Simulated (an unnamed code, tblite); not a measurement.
Forces on cis-[Mn(NH3)2(acac)2]2+ (C₁₀H₂₀MnN₂O₄²⁺) at its r2SCAN-D4/def2-SVP geometry. Charge 2, multiplicity 4.

The xTB rows come from tblite. Single mean-field runs in def2-TZVP are fitted with def2-universal-jkfit.

GFN1-xTB (tblite), largest force 2.57 eV/Å:

```xyz
37
positions Å, forces eV/Å
C     1.088   -1.795    0.480    0.476    2.049   -1.441
C     1.702   -2.923   -0.271    0.163   -0.324   -0.164
C     0.489   -1.967    1.733    0.066   -0.304    0.229
C     0.088   -0.891    2.543   -0.034    2.238   -0.335
C    -0.365   -1.086    3.945   -0.095   -0.082    0.325
C    -0.015    1.115   -2.453    1.078    1.102    1.653
C     0.544    1.658   -3.719    0.094    0.120   -0.314
C    -1.051    0.165   -2.443   -0.161   -0.002   -0.349
C    -1.719   -0.220   -1.275    0.337    0.551    2.465
C    -2.952   -1.052   -1.300   -0.336   -0.207   -0.050
Mn    0.288    0.916    0.362    0.335    1.064    0.419
N     2.102    1.808    0.804    0.653    0.134   -0.010
N    -0.705    2.632    0.951   -0.485    0.400    0.221
O     1.186   -0.636   -0.110   -0.318   -2.266    1.178
O     0.122    0.341    2.135   -0.078   -1.954    0.299
O     0.491    1.608   -1.364   -0.851   -1.014   -1.469
O    -1.339    0.147   -0.083   -0.632   -0.765   -2.373
H     2.231    2.723    0.359   -0.249   -0.585    0.246
H     2.838    1.200    0.424   -0.569    0.311    0.207
H     2.293    1.910    1.807   -0.287   -0.101   -0.616
H    -0.616    3.421    0.301    0.069   -0.592    0.342
H    -0.442    2.960    1.888   -0.035   -0.317   -0.603
H    -1.704    2.401    1.000    0.675    0.030   -0.073
H     1.635   -3.867    0.280    0.015    0.245   -0.158
H     1.202   -3.024   -1.249    0.137    0.049    0.350
H     2.759   -2.693   -0.487   -0.336   -0.043    0.100
H     0.452   -2.973    2.153   -0.066    0.215   -0.125
H    -0.269   -2.128    4.270   -0.025    0.274   -0.084
H    -1.421   -0.773    4.025    0.347   -0.097   -0.065
H     0.206   -0.427    4.619   -0.166   -0.193   -0.235
H     0.033    1.259   -4.602    0.137    0.103    0.231
H     0.477    2.758   -3.714    0.013   -0.348    0.028
H     1.619    1.413   -3.772   -0.355    0.059    0.050
H    -1.439   -0.187   -3.399    0.137    0.017    0.216
H    -3.246   -1.318   -2.322    0.076    0.056    0.276
H    -3.775   -0.509   -0.808    0.284   -0.136   -0.161
H    -2.787   -1.967   -0.707   -0.017    0.312   -0.210
```

GFN2-xTB (tblite), largest force 1.19 eV/Å:

```
C 0.264 0.731 -0.658
C 0.079 -0.359 -0.050
C 0.198 -0.182 0.144
C -0.086 0.979 0.008
C -0.073 -0.203 0.233
C 0.562 0.544 0.593
C -0.002 -0.002 -0.317
C -0.229 0.083 -0.183
C 0.014 0.154 1.004
C -0.260 -0.200 -0.173
Mn -0.023 -0.075 -0.030
N 0.330 0.112 0.073
N -0.208 0.278 0.080
O -0.498 -0.826 0.704
O -0.014 -1.091 -0.124
O -0.557 -0.736 -0.596
O 0.146 -0.299 -1.146
H 0.094 -0.066 0.107
H 0.062 0.146 0.077
H 0.088 0.069 -0.120
H -0.063 0.010 0.151
H -0.091 0.076 -0.103
H 0.036 0.166 0.047
H 0.039 0.307 -0.223
H 0.197 -0.003 0.343
H -0.365 -0.108 0.073
H -0.046 0.368 -0.185
H -0.047 0.365 -0.082
H 0.375 -0.126 0.011
H -0.218 -0.234 -0.212
H 0.198 0.151 0.283
H 0.043 -0.383 -0.027
H -0.380 0.103 -0.018
H 0.184 0.081 0.362
H 0.073 0.067 0.368
H 0.270 -0.207 -0.188
H -0.094 0.307 -0.226
```

PBE-D4/def2-TZVP (unnamed code), largest force 0.36 eV/Å:

```
C -0.075 -0.201 0.232
C 0.043 -0.049 -0.051
C 0.017 0.008 0.009
C 0.043 -0.361 0.002
C -0.023 0.006 0.075
C -0.217 -0.193 -0.221
C 0.035 0.042 -0.057
C -0.007 0.019 0.002
C 0.008 -0.009 -0.316
C -0.072 -0.039 0.017
Mn 0.030 0.095 0.038
N 0.222 0.073 0.033
N -0.145 0.175 0.065
O 0.151 0.004 -0.199
O -0.042 0.194 0.162
O 0.165 0.196 -0.008
O -0.164 -0.048 0.182
H -0.014 0.029 -0.007
H 0.011 -0.026 -0.010
H -0.016 0.004 0.027
H 0.021 0.011 -0.021
H 0.025 0.006 0.021
H -0.025 -0.016 -0.007
H 0.007 0.045 -0.031
H 0.022 -0.021 0.038
H -0.029 -0.036 0.010
H -0.003 0.088 -0.038
H -0.004 0.051 -0.010
H 0.031 -0.027 0.014
H -0.023 -0.040 -0.003
H 0.026 0.023 0.039
H 0.002 -0.037 -0.027
H -0.038 0.006 -0.023
H 0.039 0.027 0.084
H 0.010 0.011 0.052
H 0.009 -0.031 -0.034
H -0.021 0.021 -0.038
```

Wall time with 37 atoms in the input: PBE-D4/def2-TZVP single point in the unnamed code, 11 s on one NVIDIA H100 GPU, with 2 threads of AMD EPYC 7R13. The time covers all that its run computed. The hosts and some GPUs were shared, and the unnamed code was a development build.
